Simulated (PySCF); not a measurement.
Lowest empty level (eV) of eight silicon and germanium compounds: PBE beside PBE0, computed with PySCF for isolated molecules in the bases named; differences from unrounded values. The eight are the first of their class met in an unordered collection, after screening for sound electronic states; none was chosen by its value. Each molecule has one DFT geometry for both levels.

```tsv
molecule	basis	PBE0	PBE	difference
Si(Br)2(Me)(NH2) (CH5Br2NSi), SMILES [Si](N)(Br)(Br)C	def2-TZVP	0.14	-0.78	-0.92
C₂H₆ClNSi₂, SMILES [SiH3][Si@@H](CC#N)Cl	def2-TZVP	-0.85	-1.73	-0.89
C₂H₈FNSi₂, SMILES N[SiH2]/C(F)=C\[SiH3]	def2-TZVP	-1.09	-1.97	-0.88
C5H12Si, SMILES C[C@H]1CC[Si@@H]1C	def2-TZVP	0.89	0.07	-0.82
C3H9ClOSi, SMILES COC[Si@H](C)Cl	def2-TZVP	0.80	-0.15	-0.95
C2H12N2Si2, SMILES CN([SiH3])[Si@@H](C)N	def2-TZVP	0.70	-0.12	-0.83
C4H10OSi, SMILES C[C@@]1([SiH3])CCO1	def2-TZVP	0.64	-0.18	-0.82
C₂H₁₀O₂Si₂, SMILES C(C)([SiH2]O)[SiH2]O	def2-TZVP	0.03	-0.85	-0.88
```

PBE lies below PBE0 in 8 and above it in 0 of the eight; the mean signed difference is -0.87 and the largest -0.95 eV.
